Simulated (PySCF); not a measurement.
Input for PySCF:
```python
from pyscf import gto, scf, dft

mol = gto.M(
    atom='''
Si    1.36772088   -0.02471399   -0.02393030
Si   -1.05300966    0.01902733    0.01842396
H    -1.44822553    1.41063739   -0.23624940
H    -1.45380218   -0.43904159    1.35527507
H    -1.50392935   -0.89198248   -1.04193694
''',
    basis='def2-sv(p)',
    charge=1,
    verbose=4,
)

mf = dft.RKS(mol)
mf.xc = 'tpss'
mf.kernel()
mf.analyze()
```

Q: What does this run give for the nuclear repulsion energy, number of basis functions, HOMO-LUMO gap, HOMO energy, total energy?

A: 
| Item | Value |
|---|---|
| nuclear repulsion energy | 65.6300 Eh |
| number of basis functions | 42 |
| HOMO-LUMO gap | 1.67 eV |
| HOMO energy | -12.32 eV |
| total energy | -580.256800 Ha |
